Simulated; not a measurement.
Clusters of 4 atoms, binary: gap (eV) at several levels, gas phase, relaxed structures. Clusters are the lowest isomers that short searches found in that spin, judged at the geometry's level. Core potentials for Bi, Nb, Sb, Sn, Ta, Te in the def2 sets, no spin–orbit coupling. HOMO and LUMO are taken over both spins. Singlets are spin-restricted. A dash marks a value that wasn't run or was left out as unsound. The structures are stationary points that may keep the symmetry of their start. Remarks come from the PBE and PBE0 runs and from stability tests at other levels; not every state was tested.

| species | state | geometry | PBE-D4/def2-SVP | PBE-D4/def2-TZVP | PBE-D4/def2-TZVPD | r2SCAN-D4/def2-TZVP | r2SCAN-D4/def2-TZVPD | PBE0-D4/def2-TZVP | remarks |
| --- | --- | --- | --- | --- | --- | --- | --- | --- | --- |
| AlB3⁺ | doublet | PBE0-D4/def2-TZVP | 1.00 | 1.01 | – | 1.77 | – | 2.87 | spin-contaminated (⟨S²⟩ up to 0.86) |
| SnGe3⁺ | doublet | PBE-D4/def2-SVP | 0.63 | 0.63 | – | 1.08 | – | 2.16 | – |
| AsS3 | doublet | B3LYP-D4/def2-SVP | 0.89 | 0.89 | 0.90 | 1.21 | 1.21 | 2.75 | – |
| Bi3Te | doublet | PBE-D4/def2-SVP | 0.77 | 0.76 | 0.76 | 1.35 | 1.35 | 2.40 | – |
| Ta2P2 | singlet | PBE0-D4/def2-SVP | 1.21 | 1.11 | 1.11 | 1.49 | 1.49 | 2.61 | – |
| Nb2P2 | singlet | PBE0-D4/def2-SVP | 1.60 | 1.58 | 1.59 | 1.81 | 1.81 | 3.03 | – |
| Si2C2 | singlet | PBE-D4/def2-TZVP | 1.92 | 1.99 | 2.00 | 2.33 | 2.33 | 4.00 | – |

**Question.** Estimate the rows for AsP3 (singlet, r2SCAN-D4/def2-SVP geometry); Ca2Si2⁺ (doublet, r2SCAN-D4/def2-TZVP geometry); Na3Sb (singlet, r2SCAN-D4/def2-TZVP geometry).

**Answer.** 
```csv
species,state,geometry,PBE-D4/def2-SVP,PBE-D4/def2-TZVP,PBE-D4/def2-TZVPD,r2SCAN-D4/def2-TZVP,r2SCAN-D4/def2-TZVPD,PBE0-D4/def2-TZVP
AsP3,singlet,r2SCAN-D4/def2-SVP,4.77,4.66,4.62,5.02,5.00,6.40
Ca2Si2⁺,doublet,r2SCAN-D4/def2-TZVP,0.61,0.66,–,1.01,–,2.25
Na3Sb,singlet,r2SCAN-D4/def2-TZVP,1.46,1.46,1.46,1.61,1.61,2.54
```

Over the 7 species that have every level, the mean is 1.80 at PBE-D4/def2-SVP, 1.78 at PBE-D4/def2-TZVP, 1.78 at PBE-D4/def2-TZVPD, 2.12 at r2SCAN-D4/def2-TZVP, 2.12 at r2SCAN-D4/def2-TZVPD, 3.39 at PBE0-D4/def2-TZVP. Orbital gaps grow with the share of exact exchange and aren't one observable across functionals.

Cost: 150 timed runs behind this (inputs of 4 atoms) needed 0.3 to 54 s of wall time each (median 4 s), on 4 threads of various Arm Neoverse and Intel Xeon processors. Of these: PBE-D4/def2-SVP single point (10 runs), 0.3 to 2.1 s each; PBE-D4/def2-TZVP single point (34 runs), 0.6 to 7 s each; r2SCAN-D4/def2-TZVPD single point (14 runs), 1.6 to 46 s each; r2SCAN-D4/def2-SVP relaxation, 6.5 s; B3LYP-D4/def2-SVP relaxation, 18 s; r2SCAN-D4/def2-TZVP relaxation (2 runs), 11 to 54 s each. Launch command of the longest: `dft run in.yaml --threads 4 --pin off --events-out ev --progress --plain --max-ram 3916MiB`. Each time covers all that its run computed. The hosts were shared, so the times are rough. The program was a development build.
